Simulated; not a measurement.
All-electron atom: Ta8+ in [Kr] 4d9 4f12 5s2 5p6 (not the ground configuration).

All-electron calculation, scalar-relativistic Kohn-Sham, BLYP, spin-polarised, spherical densities, finite nucleus; open shells are filled with parallel spins first (spin-orbit coupling, left out, can overturn this in heavy ions); Fermi nuclear charge, rms radius 5.3507 fm. Program: a radial shooting solver on a logarithmic mesh with Libxc functionals.

Energy parts (hartree):
part                       energy
total                 -15577.6461
kinetic                17113.8014
electron-nucleus      -38120.2157
Hartree                 5738.9844
exchange-correlation    -310.2162

Orbitals (lengths in bohr, moments of r in powers of bohr; r(max) is where P^2 peaks):
orbital  occ.  eigenvalue (hartree)      <r>   r(max)
1s up       1             -2480.837  0.01867  0.01168
1s down     1             -2480.836  0.01867  0.01168
2s up       1             -431.0044  0.07896  0.06686
2s down     1             -430.9764  0.07896  0.06686
2p up       3             -378.5096  0.07056  0.05476
2p down     3             -378.4870  0.07056  0.05476
3s up       1             -103.0932   0.2048   0.1887
3s down     1             -103.0346   0.2048   0.1886
3p up       3             -87.47513   0.2048   0.1865
3p down     3             -87.41499   0.2048   0.1865
3d up       5             -69.23352   0.1856   0.1519
3d down     5             -69.17646   0.1855   0.1519
4s up       1             -25.37168   0.4560   0.4278
4s down     1             -25.22981   0.4562   0.4278
4p up       3             -20.20370   0.4831   0.4478
4p down     3             -20.06624   0.4835   0.4478
4d up       5             -13.58440   0.5133   0.4580
4d down     4             -13.45182   0.5142   0.4581
5s up       1              -7.22169    1.018   0.9461
5s down     1              -7.17982    1.021   0.9492
4f up       7              -6.19420   0.5720   0.4288
4f down     5              -6.07402   0.5760   0.4294
5p up       3              -5.77067    1.137    1.046
5p down     3              -5.73978    1.141    1.050

The highest occupied level is 5p down at -156.19 eV. The electron density at the nucleus is 1.396e+06 e/bohr^3 (large components only).

Time and hardware: the calculation behind this took 0.23 s (wall time) on one thread (processor not recorded).
